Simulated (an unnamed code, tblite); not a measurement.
Two members of one family (Series NiX2(SeMe2)2), computed with the unnamed code in the gas phase. Singlets are spin-restricted. Names give formal oxidation states. A dash marks a value that wasn't run or was left out as unsound. The structures are stationary points that may keep the symmetry of their start. Remarks come from the PBE and PBE0 runs and from stability tests at other levels; not every state was tested.

First: cis-NiCl2(SeMe2)2 (singlet, charge 0, PBE-D4/def2-SVP geometry).

```xyz
21

Ni   -0.5553   -0.4156    0.4405
Cl   -0.4775   -2.0848    1.8569
Cl   -2.7302   -0.3124    0.6863
Se   -0.6159    1.3173   -1.0964
C    -1.6993    2.6953   -0.2154
C    -1.9893    0.7256   -2.3671
H    -2.5667    2.1760    0.2379
H    -1.9921    3.4526   -0.9665
H    -1.0647    3.1530    0.5647
H    -2.8441    0.3593   -1.7641
H    -2.2555    1.5722   -3.0281
H    -1.5466   -0.0985   -2.9571
Se    1.7489   -0.4699    0.1967
C     2.1462   -2.3616   -0.1382
C     2.3842   -0.4291    2.0541
H     1.5394   -2.9471    0.5799
H     3.2347   -2.5242   -0.0195
H     1.8375   -2.5761   -1.1782
H     1.7707   -1.1610    2.6154
H     3.4644   -0.6667    2.0677
H     2.2112    0.5960    2.4305
```

```
                level  HOMO (eV)  LUMO (eV)  gap (eV)  vertical IE (eV)
LDA (SPW92)/def2-TZVP      -5.09      -3.61      1.48              7.77
      PBE-D4/def2-SVP      -4.46      -3.06      1.40                 –
  r2SCAN-D4/def2-TZVP      -5.17      -3.28      1.89              7.61
     PBE0-D4/def2-SVP      -6.40      -1.84      4.56                 –
    PBE0-D4/def2-TZVP      -6.64      -2.19      4.45              7.74
```

Metal–donor distances: 2 × Cl 2.19 Å, 2 × Se 2.32 Å. The relaxed triplet lies at -0.82 eV (PBE0-D4/def2-TZVP) to 0.37 eV (LDA (SPW92)/def2-TZVP) from the singlet, so the order hangs on the level. Remarks: triplet lower at PBE0, restricted SCF unstable in HF.

Second: NiH2(SeMe2)2 (singlet, charge 0, PBE-D4/def2-SVP geometry).

```xyz
21

Ni    0.8184    0.4809    0.7549
H     2.1362    0.7149    1.4584
H     1.4187    1.3729    1.8197
Se   -1.3368    1.0028    0.8662
C    -2.1564    1.0752   -0.9387
C    -1.5070    2.9497    1.1877
H    -1.5233    1.6753   -1.6180
H    -3.1754    1.5050   -0.8732
H    -2.2161    0.0344   -1.3084
H    -0.9475    3.5090    0.4153
H    -2.5752    3.2435    1.1914
H    -1.0521    3.1365    2.1785
Se    1.3858   -0.9748   -0.8224
C    -0.0158   -2.3544   -1.0744
C     2.7108   -2.2390   -0.0686
H    -0.3284   -2.7605   -0.0939
H     0.3643   -3.1623   -1.7295
H    -0.8770   -1.8577   -1.5611
H     2.3073   -2.7043    0.8501
H     2.9687   -3.0115   -0.8194
H     3.6008   -1.6354    0.1853
```

Q: Estimate the same table for the second.

A: 
```json
{"level": "LDA (SPW92)/def2-TZVP", "HOMO (eV)": "-3.90", "LUMO (eV)": "-0.92", "gap (eV)": "2.98", "vertical IE (eV)": "–"}
{"level": "PBE-D4/def2-SVP", "HOMO (eV)": "-3.23", "LUMO (eV)": "-0.44", "gap (eV)": "2.79", "vertical IE (eV)": "–"}
{"level": "r2SCAN-D4/def2-TZVP", "HOMO (eV)": "-3.64", "LUMO (eV)": "-0.47", "gap (eV)": "3.17", "vertical IE (eV)": "6.34"}
{"level": "PBE0-D4/def2-SVP", "HOMO (eV)": "-4.59", "LUMO (eV)": "0.44", "gap (eV)": "5.03", "vertical IE (eV)": "–"}
{"level": "PBE0-D4/def2-TZVP", "HOMO (eV)": "-5.08", "LUMO (eV)": "0.16", "gap (eV)": "5.23", "vertical IE (eV)": "5.96"}
```

Metal–donor distances: 2 × H 1.51 Å, 2 × Se 2.22 Å. The relaxed triplet lies at 0.94 eV (r2SCANh-D4/def2-TZVP) to 1.87 eV (LDA (SPW92)/def2-TZVP) from the singlet.

Timing: 55 timed runs behind this (inputs of 21 atoms), on 1 to 4 threads of AMD EPYC 7R13 or Intel Xeon Platinum 8488C, plus one NVIDIA H100 GPU for 21 of the runs. Among them: PBE-D4/def2-SVP single point in the unnamed code (2 runs), 2.1 to 2.8 s each on 2 to 4 threads, plus one NVIDIA H100 GPU for one of the runs; PBE0-D4/def2-SVP single point in the unnamed code (2 runs), 2.6 to 5.5 s each on 2 to 4 threads, plus one NVIDIA H100 GPU for one of the runs; PBE-D4/def2-TZVP single point in the unnamed code (7 runs), 2.7 to 14 s each on 2 to 4 threads, plus one NVIDIA H100 GPU for 4 of the runs; PBE0-D4/def2-TZVP single point in the unnamed code (7 runs), 2.1 s to 2.6 min each on 2 to 4 threads, plus one NVIDIA H100 GPU for 4 of the runs; r2SCANh-D4/def2-TZVP single point in the unnamed code (2 runs), 15 to 48 s each on 4 threads; PBE-D4/def2-SVP relaxation in the unnamed code (2 runs), 26 to 54 s each on 2 to 4 threads, plus one NVIDIA H100 GPU for one of the runs. The times give a sense of scale, and aren't a controlled comparison. The hosts and some GPUs were shared, so the times are rough. The unnamed code was a development build.
